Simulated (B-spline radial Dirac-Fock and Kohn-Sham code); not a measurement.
## Core and valence levels of Am²⁹⁺

System: americium as Am²⁹⁺ in the configuration [Kr] 4d10 4f14 5s2 5p4; nuclear rms radius 5.9048 fm (A = 243).

Method: Dirac-Fock energy differences between relaxed states, corrected for Breit and QED terms. Computed with an atomic code on a B-spline grid. Correlation and solid-state effects are left out. Energies are counted from the vacuum level. Not every subshell is listed.

All terms are in eV, carry their sign (relaxation lowers the binding energy) and add up to the binding energy; ⟨r⟩ is the mean radius of the orbital in the initial state.

```tsv
subshell	−ε (Koopmans)	relaxation	Gaunt	retardation	self-energy	vacuum polarisation	binding energy	⟨r⟩ (bohr)
K (1s)	126734.8	-92.08	-595.16	57.80	-389.39	101.90	125817.9	0.013
L1 (2s)	24820.3	-49.50	-73.88	5.84	-65.11	16.51	24654.1	0.054
L2 (2p1/2)	23965.6	-55.43	-123.88	11.49	-6.75	2.18	23793.2	0.043
L3 (2p3/2)	19464.4	-48.88	-77.27	18.70	-6.05	-0.48	19350.4	0.054
M1 (3s)	7010.7	-23.00	-15.22	1.26	-15.34	3.89	6962.3	0.140
M2 (3p1/2)	6622.2	-24.57	-25.22	1.94	-2.00	0.57	6572.9	0.131
M3 (3p3/2)	5563.4	-21.19	-15.35	3.90	-1.63	-0.15	5529.0	0.150
M4 (3d3/2)	4957.3	-24.72	-11.53	1.19	0.94	-0.17	4923.0	0.129
M5 (3d5/2)	4747.7	-23.60	-8.24	1.29	0.41	-0.16	?	0.135
N1 (4s)	2434.0	-5.98	-3.95	0.36	-4.18	1.07	2421.3	0.302
N2 (4p1/2)	2254.9	-6.15	-6.43	0.51	-0.47	0.15	2242.5	0.300
N4 (4d3/2)	1682.8	-5.17	-2.34	0.24	0.28	-0.06	1675.7	0.329
N5 (4d5/2)	1629.5	-4.76	-1.53	0.27	0.15	-0.05	1623.5	0.339
N6 (4f5/2)	1258.3	-5.63	-0.44	-0.02	0.26	-0.04	1252.4	0.322
N7 (4f7/2)	1244.0	-5.40	-0.06	-0.01	0.20	-0.04	1238.7	0.326
O1 (5s)	1089.8	-0.67	-1.25	0.12	-1.27	0.32	1087.0	0.590
O2,3 (5p)	954.8	-0.56	-1.39	0.27	-0.12	0.00	953.0	0.656
```

Question: Which binding energy belongs in the row of M5 (3d5/2)?

Answer: 4717.4 eV, the sum of the terms in that row (to rounding).

For the deepest level, K (1s), the Breit terms make up -0.427 % of the binding energy, QED -0.228 % and orbital relaxation -0.073 %.

Going to the tabulated ground configuration of the next ion removes an electron from O2,3 (5p), computed at 953.0 eV. NIST lists 940 ± 50 eV as the ionisation energy of this species (theoretical), -13.00 eV from the computed value, within the stated uncertainty.
